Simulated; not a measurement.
## Nudged elastic band run: CH$_{10}$BNSi$_{2}$

Input:

```yaml
crystal:
  periodic: [false, false, false]
  atoms:
    - { symbol: "N", position_ang: [-0.251437, -0.513041, 1.837078] }
    - { symbol: B, position_ang: [-0.511442, -0.130446, 0.514078] }
    - { symbol: Si, position_ang: [-1.580245, 1.578472, 0.21957] }
    - { symbol: C, position_ang: [0.035914, -1.012738, -0.679483] }
    - { symbol: Si, position_ang: [1.809782, -0.540322, -1.153105] }
    - { symbol: H, position_ang: [-0.541448, 0.020616, 2.645325] }
    - { symbol: H, position_ang: [0.256128, -1.356509, 2.08268] }
    - { symbol: H, position_ang: [-2.895879, 1.290844, -0.428201] }
    - { symbol: H, position_ang: [-1.876615, 2.28834, 1.502784] }
    - { symbol: H, position_ang: [-0.878577, 2.552258, -0.668078] }
    - { symbol: H, position_ang: [-0.576978, -0.912484, -1.584142] }
    - { symbol: H, position_ang: [0.052159, -2.081601, -0.417688] }
    - { symbol: H, position_ang: [1.928843, 0.917998, -1.429835] }
    - { symbol: H, position_ang: [2.259465, -1.278565, -2.367863] }
    - { symbol: H, position_ang: [2.748532, -0.873525, -0.043721] }
magnetization:
  spin_polarized: true
basis:
  gaussian: { orbitals: "6-31G*" }
hamiltonian:
  xc: b3lyp
neb:
  order_check: false
  images: 5
  f_tol: 0.05
  max_iterations: 56
  final_atoms:
    - { symbol: "N", position_ang: [0.16446153, -0.55533464, 1.64109287] }
    - { symbol: B, position_ang: [0.38136187, -1.12770229, 0.55732295] }
    - { symbol: Si, position_ang: [-2.28770343, 2.23863117, 1.18048583] }
    - { symbol: C, position_ang: [0.68405691, -1.79777066, -0.7936754] }
    - { symbol: Si, position_ang: [2.08063153, -0.92836598, -1.74472762] }
    - { symbol: H, position_ang: [-3.07452273, 0.98434271, 1.29479161] }
    - { symbol: H, position_ang: [0.00269251, -0.12808995, 2.52433754] }
    - { symbol: H, position_ang: [-1.53097457, 2.25161434, -0.09663863] }
    - { symbol: H, position_ang: [-3.21742995, 3.40001067, 1.20877069] }
    - { symbol: H, position_ang: [-1.34929841, 2.34999022, 2.32710759] }
    - { symbol: H, position_ang: [-0.21782731, -1.80372797, -1.41892468] }
    - { symbol: H, position_ang: [0.96747393, -2.8462386, -0.63451601] }
    - { symbol: H, position_ang: [1.71207448, 0.48289239, -2.02984045] }
    - { symbol: H, position_ang: [2.3273064, -1.62567752, -3.03696488] }
    - { symbol: H, position_ang: [3.33589925, -0.94527688, -0.94922241] }
  initial_path:
    images:
      - { positions_ang: [[-0.251437, -0.513041, 1.837078], [-0.511442, -0.130446, 0.514078], [-1.580245, 1.578472, 0.21957], [0.035914, -1.012738, -0.679483], [1.809782, -0.540322, -1.153105], [-0.541448, 0.020616, 2.645325], [0.256128, -1.356509, 2.08268], [-2.895879, 1.290844, -0.428201], [-1.876615, 2.28834, 1.502784], [-0.878577, 2.552258, -0.668078], [-0.576978, -0.912484, -1.584142], [0.052159, -2.081601, -0.417688], [1.928843, 0.917998, -1.429835], [2.259465, -1.278565, -2.367863], [2.748532, -0.873525, -0.043721]] }
      - { positions_ang: [[-0.24466807, -0.63474306, 1.9206384], [-0.47555916, -0.18280041, 0.56328746], [-1.45497902, 1.54686977, 0.26577378], [0.06040947, -1.06826041, -0.64416863], [1.72169781, -0.52036595, -1.24665532], [-0.81460034, -0.00136884, 2.33811202], [0.28353005, -0.95796535, 2.26283975], [-2.32581972, 1.4542917, -0.64373731], [-2.09388567, 2.03580838, 1.32624213], [-0.69783102, 2.53180449, -0.0902813], [-0.65530982, -1.02838648, -1.48142399], [0.13618191, -2.12195898, -0.34338461], [1.68019594, 0.9090569, -1.6050362], [2.14448686, -1.29914854, -2.41498517], [2.71435277, -0.71353622, -0.17782202]] }
      - { positions_ang: [[-0.23789914, -0.75644512, 2.00419881], [-0.43967632, -0.23515482, 0.61249691], [-1.32971304, 1.51526754, 0.31197757], [0.08490495, -1.12378282, -0.60885425], [1.63361361, -0.50040991, -1.34020565], [-1.08775268, -0.02335367, 2.03089903], [0.31093211, -0.5594217, 2.4429995], [-1.75576044, 1.6177394, -0.85927361], [-2.31115635, 1.78327675, 1.14970026], [-0.51708504, 2.51135098, 0.4875154], [-0.73364163, -1.14428896, -1.37870597], [0.22020482, -2.16231695, -0.26908122], [1.43154889, 0.90011579, -1.7802374], [2.02950873, -1.31973208, -2.46210734], [2.68017354, -0.55354743, -0.31192304]] }
      - { positions_ang: [[-0.2311302, -0.87814718, 2.08775921], [-0.40379348, -0.28750922, 0.66170637], [-1.20444706, 1.48366531, 0.35818135], [0.10940042, -1.17930523, -0.57353988], [1.54552942, -0.48045386, -1.43375597], [-1.36090502, -0.04533851, 1.72368605], [0.33833416, -0.16087805, 2.62315924], [-1.18570117, 1.78118711, -1.07480992], [-2.52842702, 1.53074513, 0.97315839], [-0.33633905, 2.49089747, 1.06531211], [-0.81197345, -1.26019144, -1.27598796], [0.30422773, -2.20267493, -0.19477783], [1.18290183, 0.89117469, -1.9554386], [1.91453059, -1.34031562, -2.50922951], [2.6459943, -0.39355865, -0.44602406]] }
      - { positions_ang: [[-0.09926629, -0.770543, 1.93887043], [-0.14207503, -0.56757358, 0.6269119], [-1.56553252, 1.7353206, 0.63228284], [0.30095259, -1.38546038, -0.64691839], [1.72389679, -0.6297579, -1.53741319], [-1.93211093, 0.29788856, 1.58072124], [0.22645361, -0.14994869, 2.59021868], [-1.3007923, 1.93799618, -0.74875282], [-2.75809466, 2.15383364, 1.05169582], [-0.67399217, 2.44392839, 1.4859106], [-0.61392474, -1.44137028, -1.32363353], [0.5253098, -2.41719615, -0.34135723], [1.35929271, 0.75508059, -1.98023922], [2.05212253, -1.43543626, -2.6851413], [2.87596262, -0.57746472, -0.61375684]] }
      - { positions_ang: [[0.03259762, -0.66293882, 1.78998165], [0.11964342, -0.84763793, 0.59211742], [-1.92661797, 1.98697588, 0.90638434], [0.49250475, -1.59161552, -0.72029689], [1.90226416, -0.77906194, -1.6410704], [-2.50331683, 0.64111564, 1.43775642], [0.11457306, -0.13901932, 2.55727811], [-1.41588344, 2.09480526, -0.42269572], [-2.9877623, 2.77692215, 1.13023326], [-1.01164529, 2.3969593, 1.90650909], [-0.41587603, -1.62254912, -1.37127911], [0.74639186, -2.63171738, -0.48793662], [1.5356836, 0.61898649, -2.00503983], [2.18971446, -1.53055689, -2.86105309], [3.10593093, -0.7613708, -0.78148963]] }
      - { positions_ang: [[0.16446153, -0.55533464, 1.64109287], [0.38136187, -1.12770229, 0.55732295], [-2.28770343, 2.23863117, 1.18048583], [0.68405691, -1.79777066, -0.7936754], [2.08063153, -0.92836598, -1.74472762], [-3.07452273, 0.98434271, 1.29479161], [0.00269251, -0.12808995, 2.52433754], [-1.53097457, 2.25161434, -0.09663863], [-3.21742995, 3.40001067, 1.20877069], [-1.34929841, 2.34999022, 2.32710759], [-0.21782731, -1.80372797, -1.41892468], [0.96747393, -2.8462386, -0.63451601], [1.71207448, 0.48289239, -2.02984045], [2.3273064, -1.62567752, -3.03696488], [3.33589925, -0.94527688, -0.94922241]] }
```

Command:

```bash
$ dft run input.yaml --threads 2 --pin off --max-ram 3072MiB --backend cpu --events-out ev --progress --plain --runs-dir out
```

Output, in part (warnings, iteration lines):

```
NEB end point (image 0): max|allowed force component| = 1.663e-2 eV/Å (the criterion of neb.relax_end_points is 1.000e-2)
NEB end point (image 6): max|allowed force component| = 8.738e-3 eV/Å (the criterion of neb.relax_end_points is 1.000e-2)
NEB iter   1: max|band force component| = 3.064e1 eV/Å  barrier→ = 7.5722 eV  barrier← = 6.4872 eV  Δτ_max = 0.2000 Å  (213 SCF iters)
NEB iter   2: max|band force component| = 2.902e0 eV/Å  barrier→ = 2.9241 eV  barrier← = 1.8391 eV  Δτ_max = 0.2000 Å  (154 SCF iters)
NEB iter   3: max|band force component| = 2.129e0 eV/Å  barrier→ = 2.5029 eV  barrier← = 1.4179 eV  Δτ_max = 0.2000 Å  (152 SCF iters)
NEB iter   4: max|band force component| = 1.368e0 eV/Å  barrier→ = 2.6566 eV  barrier← = 1.5716 eV  Δτ_max = 0.1947 Å  (148 SCF iters)
NEB iter   5: max|band force component| = 9.197e-1 eV/Å  barrier→ = 2.2367 eV  barrier← = 1.1518 eV  Δτ_max = 0.2000 Å  (149 SCF iters)
NEB iter   6: max|band force component| = 5.647e0 eV/Å  barrier→ = 2.7256 eV  barrier← = 1.6406 eV  Δτ_max = 0.1006 Å  (147 SCF iters)
NEB iter   7: max|band force component| = 1.757e0 eV/Å  barrier→ = 2.2398 eV  barrier← = 1.1549 eV  Δτ_max = 0.2000 Å  (147 SCF iters)
NEB iter   8: max|band force component| = 7.619e-1 eV/Å  barrier→ = 1.7161 eV  barrier← = 0.6312 eV  Δτ_max = 0.2000 Å  (143 SCF iters)
NEB iter   9: max|band force component| = 1.312e0 eV/Å  barrier→ = 1.6870 eV  barrier← = 0.6021 eV  Δτ_max = 0.0998 Å  (140 SCF iters)
NEB iter  10: max|band force component| = 5.694e-1 eV/Å  barrier→ = 1.5708 eV  barrier← = 0.4858 eV  CI = image 4  Δτ_max = 0.2000 Å  (138 SCF iters)
NEB iter  11: max|band force component| = 9.679e-1 eV/Å  barrier→ = 1.6923 eV  barrier← = 0.6074 eV  CI = image 4  Δτ_max = 0.1003 Å  (135 SCF iters)
NEB iter  12: max|band force component| = 1.086e0 eV/Å  barrier→ = 1.8379 eV  barrier← = 0.7530 eV  CI = image 4  Δτ_max = 0.1002 Å  (129 SCF iters)
NEB iter  13: max|band force component| = 1.171e0 eV/Å  barrier→ = 1.8409 eV  barrier← = 0.7560 eV  CI = image 4  Δτ_max = 0.1993 Å  (133 SCF iters)
NEB iter  14: max|band force component| = 1.193e0 eV/Å  barrier→ = 1.8791 eV  barrier← = 0.7942 eV  CI = image 4  Δτ_max = 0.1969 Å  (137 SCF iters)
NEB iter  15: max|band force component| = 1.135e0 eV/Å  barrier→ = 1.9252 eV  barrier← = 0.8402 eV  CI = image 4  Δτ_max = 0.2000 Å  (136 SCF iters)
NEB iter  16: max|band force component| = 1.394e0 eV/Å  barrier→ = 2.0473 eV  barrier← = 0.9624 eV  CI = image 4  Δτ_max = 0.1976 Å  (141 SCF iters)
NEB iter  17: max|band force component| = 1.551e0 eV/Å  barrier→ = 2.0889 eV  barrier← = 1.0039 eV  CI = image 4  Δτ_max = 0.2000 Å  (140 SCF iters)
NEB iter  18: max|band force component| = 1.585e0 eV/Å  barrier→ = 2.4000 eV  barrier← = 1.3150 eV  CI = image 4  Δτ_max = 0.1941 Å  (143 SCF iters)
NEB iter  19: max|band force component| = 1.547e0 eV/Å  barrier→ = 2.3929 eV  barrier← = 1.3079 eV  CI = image 4  Δτ_max = 0.1994 Å  (141 SCF iters)
NEB iter  20: max|band force component| = 1.492e0 eV/Å  barrier→ = 2.3811 eV  barrier← = 1.2961 eV  CI = image 4  Δτ_max = 0.1993 Å  (137 SCF iters)
NEB iter  21: max|band force component| = 1.758e0 eV/Å  barrier→ = 2.3713 eV  barrier← = 1.2863 eV  CI = image 4  Δτ_max = 0.2000 Å  (138 SCF iters)
NEB iter  22: max|band force component| = 2.023e0 eV/Å  barrier→ = 2.4411 eV  barrier← = 1.3562 eV  CI = image 4  Δτ_max = 0.2000 Å  (141 SCF iters)
NEB iter  23: max|band force component| = 2.164e0 eV/Å  barrier→ = 2.6073 eV  barrier← = 1.5224 eV  CI = image 4  Δτ_max = 0.1972 Å  (142 SCF iters)
NEB iter  24: max|band force component| = 2.758e0 eV/Å  barrier→ = 3.0211 eV  barrier← = 1.9362 eV  CI = image 4  Δτ_max = 0.2000 Å  (139 SCF iters)
NEB iter  25: max|band force component| = 2.287e0 eV/Å  barrier→ = 2.9411 eV  barrier← = 1.8562 eV  CI = image 3  Δτ_max = 0.1986 Å  (138 SCF iters)
NEB iter  26: max|band force component| = 1.837e0 eV/Å  barrier→ = 2.8105 eV  barrier← = 1.7256 eV  CI = image 3  Δτ_max = 0.2000 Å  (146 SCF iters)
NEB iter  27: max|band force component| = 1.543e0 eV/Å  barrier→ = 2.4260 eV  barrier← = 1.3411 eV  CI = image 3  Δτ_max = 0.2000 Å  (141 SCF iters)
NEB iter  28: max|band force component| = 2.024e0 eV/Å  barrier→ = 2.1081 eV  barrier← = 1.0231 eV  CI = image 3  Δτ_max = 0.2000 Å  (140 SCF iters)
NEB iter  29: max|band force component| = 2.378e0 eV/Å  barrier→ = 1.8547 eV  barrier← = 0.7697 eV  CI = image 4  Δτ_max = 0.1991 Å  (140 SCF iters)
NEB iter  30: max|band force component| = 1.299e0 eV/Å  barrier→ = 2.0342 eV  barrier← = 0.9493 eV  CI = image 4  Δτ_max = 0.2000 Å  (138 SCF iters)
NEB iter  31: max|band force component| = 1.629e0 eV/Å  barrier→ = 2.3285 eV  barrier← = 1.2436 eV  CI = image 4  Δτ_max = 0.1024 Å  (141 SCF iters)
NEB iter  32: max|band force component| = 1.024e0 eV/Å  barrier→ = 2.3726 eV  barrier← = 1.2877 eV  CI = image 4  Δτ_max = 0.1997 Å  (134 SCF iters)
NEB iter  33: max|band force component| = 1.607e0 eV/Å  barrier→ = 2.4367 eV  barrier← = 1.3518 eV  CI = image 4  Δτ_max = 0.2000 Å  (143 SCF iters)
NEB iter  34: max|band force component| = 2.435e0 eV/Å  barrier→ = 2.5503 eV  barrier← = 1.4654 eV  CI = image 4  Δτ_max = 0.2000 Å  (142 SCF iters)
NEB iter  35: max|band force component| = 3.221e0 eV/Å  barrier→ = 2.8549 eV  barrier← = 1.7700 eV  CI = image 4  Δτ_max = 0.2000 Å  (143 SCF iters)
NEB iter  36: max|band force component| = 3.741e0 eV/Å  barrier→ = 3.5420 eV  barrier← = 2.4570 eV  CI = image 4  Δτ_max = 0.2000 Å  (142 SCF iters)
NEB iter  37: max|band force component| = 4.225e0 eV/Å  barrier→ = 3.6137 eV  barrier← = 2.5288 eV  CI = image 4  Δτ_max = 0.2000 Å  (146 SCF iters)
NEB iter  38: max|band force component| = 4.351e0 eV/Å  barrier→ = 3.9268 eV  barrier← = 2.8418 eV  CI = image 4  Δτ_max = 0.2000 Å  (148 SCF iters)
NEB iter  39: max|band force component| = 4.273e0 eV/Å  barrier→ = 3.9928 eV  barrier← = 2.9078 eV  CI = image 4  Δτ_max = 0.1975 Å  (165 SCF iters)
NEB iter  40: max|band force component| = 4.014e0 eV/Å  barrier→ = 4.1236 eV  barrier← = 3.0387 eV  CI = image 4  Δτ_max = 0.1992 Å  (283 SCF iters)
NEB iter  41: max|band force component| = 3.790e0 eV/Å  barrier→ = 3.8165 eV  barrier← = 2.7315 eV  CI = image 4  Δτ_max = 0.2000 Å  (166 SCF iters)
NEB iter  42: max|band force component| = 3.807e0 eV/Å  barrier→ = 4.5642 eV  barrier← = 3.4793 eV  CI = image 4  Δτ_max = 0.1990 Å  (151 SCF iters)
NEB iter  43: max|band force component| = 3.466e0 eV/Å  barrier→ = 3.9292 eV  barrier← = 2.8442 eV  CI = image 4  Δτ_max = 0.1985 Å  (225 SCF iters)
NEB iter  44: max|band force component| = 3.320e0 eV/Å  barrier→ = 3.4638 eV  barrier← = 2.3788 eV  CI = image 4  Δτ_max = 0.2000 Å  (156 SCF iters)
NEB iter  45: max|band force component| = 2.879e0 eV/Å  barrier→ = 3.1666 eV  barrier← = 2.0816 eV  CI = image 3  Δτ_max = 0.2000 Å  (160 SCF iters)
NEB iter  46: max|band force component| = 1.441e0 eV/Å  barrier→ = 3.1385 eV  barrier← = 2.0535 eV  CI = image 3  Δτ_max = 0.2000 Å  (150 SCF iters)
NEB iter  47: max|band force component| = 2.870e0 eV/Å  barrier→ = 3.5495 eV  barrier← = 2.4645 eV  CI = image 3  Δτ_max = 0.2000 Å  (270 SCF iters)
NEB iter  48: max|band force component| = 3.115e0 eV/Å  barrier→ = 3.5915 eV  barrier← = 2.5065 eV  CI = image 3  Δτ_max = 0.2000 Å  (168 SCF iters)
NEB iter  49: max|band force component| = 2.611e0 eV/Å  barrier→ = 3.3403 eV  barrier← = 2.2553 eV  CI = image 3  Δτ_max = 0.2000 Å  (141 SCF iters)
NEB iter  50: max|band force component| = 2.901e0 eV/Å  barrier→ = 3.0847 eV  barrier← = 1.9998 eV  CI = image 3  Δτ_max = 0.2000 Å  (141 SCF iters)
NEB iter  51: max|band force component| = 3.129e0 eV/Å  barrier→ = 2.7503 eV  barrier← = 1.6654 eV  CI = image 3  Δτ_max = 0.2000 Å  (143 SCF iters)
NEB iter  52: max|band force component| = 3.276e0 eV/Å  barrier→ = 2.4072 eV  barrier← = 1.3223 eV  CI = image 3  Δτ_max = 0.2000 Å  (137 SCF iters)
NEB iter  53: max|band force component| = 3.349e0 eV/Å  barrier→ = 2.0487 eV  barrier← = 0.9638 eV  CI = image 3  Δτ_max = 0.2000 Å  (141 SCF iters)
NEB iter  54: max|band force component| = 3.259e0 eV/Å  barrier→ = 1.6742 eV  barrier← = 0.5893 eV  CI = image 3  Δτ_max = 0.2000 Å  (138 SCF iters)
NEB iter  55: max|band force component| = 4.578e0 eV/Å  barrier→ = 1.3119 eV  barrier← = 0.2270 eV  CI = image 4  Δτ_max = 0.2000 Å  (140 SCF iters)
NEB iter  56: max|band force component| = 3.173e0 eV/Å  barrier→ = 1.8457 eV  barrier← = 0.7608 eV  CI = image 3  Δτ_max = 0.2000 Å  (139 SCF iters)
Error: NEB band did not converge after 56 iterations: max|band force component| = 3.17e0 eV/Å (threshold 5.0e-2); raise `neb.max_iterations` in a new run, which can start from the last band evaluated (`neb.initial_path`, with `crystal.atoms` and `neb.final_atoms` set to its first and last images), …
```

The run ended unconverged. The band didn't meet its force threshold, so its energies are provisional: the largest band force was still 3.17 eV/Å, and over the last iterations the top moved between 1.31 and 1.85 eV. Neighbouring images lie up to 3.1 Å apart, so the band is torn or far too coarse.

Final band (atoms are numbered from 1 in the order of the input):

```json
{"image": "0", "path coordinate (Å)": "0.00", "energy (kJ/mol)": "0.0", "N1–H6 (Å)": "1.01", "B2–Si3 (Å)": "2.04", "Si3–H6 (Å)": "3.06"}
{"image": "1", "path coordinate (Å)": "1.59", "energy (kJ/mol)": "1.2", "N1–H6 (Å)": "1.01", "B2–Si3 (Å)": "2.04", "Si3–H6 (Å)": "3.05"}
{"image": "2", "path coordinate (Å)": "3.18", "energy (kJ/mol)": "8.9", "N1–H6 (Å)": "1.01", "B2–Si3 (Å)": "2.05", "Si3–H6 (Å)": "2.89"}
{"image": "3", "path coordinate (Å)": "4.76", "energy (kJ/mol)": "178.1", "N1–H6 (Å)": "1.07", "B2–Si3 (Å)": "2.30", "Si3–H6 (Å)": "1.96"}
{"image": "4", "path coordinate (Å)": "7.66", "energy (kJ/mol)": "120.8", "N1–H6 (Å)": "2.62", "B2–Si3 (Å)": "4.24", "Si3–H6 (Å)": "1.47"}
{"image": "5", "path coordinate (Å)": "10.80", "energy (kJ/mol)": "108.5", "N1–H6 (Å)": "3.11", "B2–Si3 (Å)": "5.05", "Si3–H6 (Å)": "1.48"}
{"image": "6", "path coordinate (Å)": "13.94", "energy (kJ/mol)": "104.7", "N1–H6 (Å)": "3.60", "B2–Si3 (Å)": "4.34", "Si3–H6 (Å)": "1.49"}
```

Time of the run: 19 min on 2 threads of AMD EPYC 7B13 (Zen 3), on a shared host, peak memory 0.4 GiB.
